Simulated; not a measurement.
N+, 6 electrons, occupied as [He] 2s2 2p2.

Method: scalar-relativistic Kohn-Sham, r2SCAN, spin-unpolarised, spherical densities, finite nucleus; meta-GGA in the generalised Kohn-Sham scheme; Fermi nuclear charge, rms radius 2.5582 fm; computed with a radial shooting solver on a logarithmic mesh with Libxc functionals.

Energy parts (Ry):
| part | energy |
|---|---|
| total | -107.91172 |
| kinetic | 107.73924 |
| electron-nucleus | -247.74188 |
| Hartree | 44.46921 |
| exchange-correlation | -12.37828 |

Orbitals (lengths in bohr, moments of r in powers of bohr; r(max) is where P^2 peaks):
orbital  occ.  eigenvalue (Ry)    <r^2>  r(max)
1s          2        -29.88907  0.07093  0.1483
2s          2         -2.46088    1.851  0.9888
2p          2         -1.51903    2.061  0.9296

The highest occupied level is 2p at -20.667 eV. Summed over all electrons, <r^2> = 7.966 bohr^2, which gives a Langevin (diamagnetic) susceptibility term of -6.31 x 10^-6 cm^3/mol. For comparison, the ionisation energy in NIST's Atomic Spectra Database is 29.601 eV (semi-empirical). In exact Kohn-Sham theory the highest level is minus the ionisation energy, but local and semilocal functionals leave it too shallow, through self-interaction and a potential that decays too fast; potentials with the right tail come closer. The density falls to 0.001 e/bohr^3 at r = 3.01 bohr.

Beside tabulated values, note that spin-unpolarised runs miss the spin-polarisation part of the exchange energy of open shells.

The calculation behind this needed 0.05 s of wall time on one thread (processor not recorded).
